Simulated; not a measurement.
Reactions of `F[CH2][InH][SiH3]`.

Computed with an electronic-structure code on PBE0-D4/def2-TZVP structures; ΔE is electronic, products minus reactants. CCSD(T)/CBS is the MP2 limit (def2-TZVPP, def2-QZVPP) plus CCSD(T) − MP2 in def2-TZVPP, frozen cores. This one scheme is used for every species, atoms too. DFT in def2-TZVPP. Open shells (•) are unrestricted, without spin–orbit coupling. Spin–orbit coupling would lower the free atoms: a little for C, F, Si; strongly for In. Elements past krypton have def2 core potentials. Bonds to I, In, Se are less sure, by a few kJ/mol each and by 10 to 20 or more in all where they break to atoms, as the def2 sets lack core-valence functions. Scalar relativity is left out up to krypton. Each species was taken in one conformer, which may not be the lowest.

| reaction | CCSD(T)/CBS(def2) (eV) |
| --- | --- |
| `F[CH2][InH][SiH3]` + H₂ → `[SiH3][InH2]` + `CF` | -0.56 |
| `F[CH2][InH][SiH3]` + `O[SiH2][SeH]` → `FCO[SiH2][SeH]` + `[SiH3][InH2]` | 0.13 |
| `F[CH2][InH][SiH3]` + H–F → `[F][InH][SiH3]` + `CF` | -1.23 |
| `F[CH2][InH][SiH3]` → C• + F• + 6 H• + In• + Si• | ? |
| `F[CH2][InH][SiH3]` + HI → `F[CH2][InH][I]` + SiH₄ | -1.44 |
| `F[CH2][InH][SiH3]` + `C[O][AlH][SH]` → `C[O][AlH][S][SiH3]` + `F[CH2][InH2]` | ? |
| `F[CH2][InH][SiH3]` + H₂ → `F[CH2][InH2]` + SiH₄ | 0.14 |
| `F[CH2][InH][SiH3]` + H–F → `F[CH2][InH][F]` + SiH₄ | -0.52 |
| `F[CH2][InH][SiH3]` + BH₃ → `[BH2][InH][CH2]F` + SiH₄ | 0.33 |
| `F[CH2][InH][SiH3]` + `BC[SiH2]S` → `BC[SiH2]S[SiH3]` + `F[CH2][InH2]` | ? |

**Question.** Fill in the missing values. (Estimate.)

**Answer.** The calculation gave: `F[CH2][InH][SiH3]` → C• + F• + 6 H• + In• + Si•: +30.12 eV; `F[CH2][InH][SiH3]` + `C[O][AlH][SH]` → `C[O][AlH][S][SiH3]` + `F[CH2][InH2]`: -0.28 eV; `F[CH2][InH][SiH3]` + `BC[SiH2]S` → `BC[SiH2]S[SiH3]` + `F[CH2][InH2]`: -0.31 eV.

Largest T1 diagnostic: 0.016, for `[F][InH][SiH3]`.

Wall-clock times of runs on species here (2 to 14 atoms): PBE0-D4/def2-TZVPP single point (19 runs), 0.05 to 6 s each on 2 to 4 threads; CCSD(T)/def2-TZVPP single point (19 runs), 0.1 s to 17 min each on 2 to 4 threads, plus one NVIDIA H100 GPU for one of the runs. They ran on various AMD EPYC, Arm Neoverse and Intel Xeon processors (where recorded). Some hosts and some GPUs were shared, so the times are rough. The program was a development build.
